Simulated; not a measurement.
Reactions of F₂H₄O₂Si₂, SMILES `O[SiH](O)[SiH](F)F`.

Isolated molecules relaxed with PBE0-D4/def2-TZVP; ΔE leaves out vibrations. CCSD(T)/CBS is the MP2 limit (def2-TZVPP, def2-QZVPP) plus CCSD(T) − MP2 in def2-TZVPP, frozen cores. This one scheme is used for every species. DFT in def2-TZVPP. B3LYP here is the variant with VWN-RPA as its local correlation; programs differ in this. One conformer a species, not always the lowest.

| reaction | B2PLYP (kJ/mol) | CCSD/CBS(def2) (kJ/mol) | B3LYP-D4 (kJ/mol) | CCSD(T)/CBS(def2) (kJ/mol) |
| --- | --- | --- | --- | --- |
| `O[SiH](O)[SiH](F)F` + `N[Si](F)(F)F` → `O[SiH](O)N[Si](F)(F)F` + `F[SiH2]F` | -112 | -115 | -109 | -115 |
| `O[SiH](O)[SiH](F)F` + H₂ → `O[SiH2]O` + `F[SiH2]F` | -54 | -53 | -41 | -48 |
| `O[SiH](O)[SiH](F)F` + NH₃ → `N[SiH](O)O` + `F[SiH2]F` | -102 | -102 | -92 | -101 |
| `O[SiH](O)[SiH](F)F` + `CN[SiH2]O` → `CN([SiH2]O)[SiH](F)F` + `O[SiH2]O` | -113 | -117 | -107 | -117 |
| `O[SiH](O)[SiH](F)F` + `O[Si](F)(F)F` → `O[SiH](O)O[Si](F)(F)F` + `F[SiH2]F` | -171 | -174 | -166 | -170 |
| `O[SiH](O)[SiH](F)F` + H₂O → `O[SiH](F)F` + `O[SiH2]O` | -159 | -154 | -146 | -151 |
| `O[SiH](O)[SiH](F)F` + `N[SiH](Cl)Cl` → `F[SiH](F)N[SiH](Cl)Cl` + `O[SiH2]O` | -108 | -112 | -104 | -111 |
| `O[SiH](O)[SiH](F)F` + fluoromethane → `FC[SiH](F)F` + `O[SiH2]O` | -13 | -11 | -6 | -11 |
| `O[SiH](O)[SiH](F)F` + `C=C[SiH2]O` → `C=C[SiH2]O[SiH](F)F` + `O[SiH2]O` | -176 | -179 | -171 | -176 |
| `O[SiH](O)[SiH](F)F` + `C=C=N` → `C=C=N[SiH](F)F` + `O[SiH2]O` | -111 | -109 | -103 | -107 |

Largest T1 diagnostic: 0.015, for `C=C=N`.

Wall times of runs on species here (2 to 14 atoms): PBE0-D4/def2-TZVPP single point (22 runs), 0.05 to 6 s each on 2 to 4 threads, plus one NVIDIA H100 GPU for 5 of the runs; PBE0-D4/def2-TZVP vibrational analysis (18 runs), 0.15 s to 4.2 min each on 2 to 4 threads, plus one NVIDIA H100 GPU for 2 of the runs. They ran on various AMD EPYC and Arm Neoverse processors (where recorded). Some hosts and some GPUs were shared, and the program was a development build.
